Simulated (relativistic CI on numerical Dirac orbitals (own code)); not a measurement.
Computed by Dirac-Coulomb-Breit CI, separate exchange-only KLI orbitals for each configuration, a model potential for QED, unscaled Slater integrals (own radial code, finite nucleus).

Configurations in the expansion (outside the closed core [Ne]): 3s2.3p6.3d6, 3s2.3p5.3d7, 3s2.3p4.3d8, 3s.3p6.3d7, 3p6.3d8, 3s.3p5.3d8, 3s2.3p6.3d5.4s, 3s2.3p6.3d5.4p, 3s2.3p4.3d7.4s, 3s2.3p6.3d5.4d, 3s2.3p5.3d6.4s, 3s2.3p4.3d7.4p, 3s2.3p6.3d5.4f, 3s2.3p4.3d7.4d, 3s2.3p5.3d6.4p, 3s2.3p6.3d4.4s2, 3s.3p5.3d7.4s, 3s2.3p5.3d6.4d, 3s.3p6.3d6.4s, 3s2.3p6.3d5.5s, 3s2.3p5.3d5.4s2, 3p6.3d7.4s, 3p6.3d7.4d, 3s.3p6.3d5.4s2. Levels of other configurations are missing.

At this charge energies of transitions that change n are usually good to better than 1 %, and those within a shell (Δn = 0) to a few per cent.

Outline of the computed level scheme of Fm LXXVII. Lowest level of each configuration: 3s2.3p6.3d6 3F_4 at 0.000 eV; 3s2.3p5.3d7 5G°_6 at 767.309 eV.

Some strong electric-dipole decays among the lowest 45 levels: 3s2.3p5.3d7 3D°_3 → 3s2.3p6.3d6 3F_4 (7.1e+12 s⁻¹); 3s2.3p5.3d7 3F°_4 → 3s2.3p6.3d6 3F_4 (5.8e+12 s⁻¹); 3s2.3p5.3d7 3P°_1 → 3s2.3p6.3d6 3P_2 (4.9e+12 s⁻¹); 3s2.3p5.3d7 3P°_2 → 3s2.3p6.3d6 3P_2 (3.2e+12 s⁻¹); 3s2.3p5.3d7 3P°_1 → 3s2.3p6.3d6 3P_0 (3.0e+12 s⁻¹); 3s2.3p5.3d7 1P°_1 → 3s2.3p6.3d6 3P_2 (2.5e+12 s⁻¹); 3s2.3p5.3d7 3D°_3 → 3s2.3p6.3d6 3P_2 (1.8e+12 s⁻¹); 3s2.3p5.3d7 3G°_5 → 3s2.3p6.3d6 3F_4 (1.0e+12 s⁻¹).

LS names give the leading component of a level, which can be under half, so a name can repeat, a term be missing and a line seem to break the LS rules.

Run time: the calculation behind this took 11 s on one thread (processor not recorded).
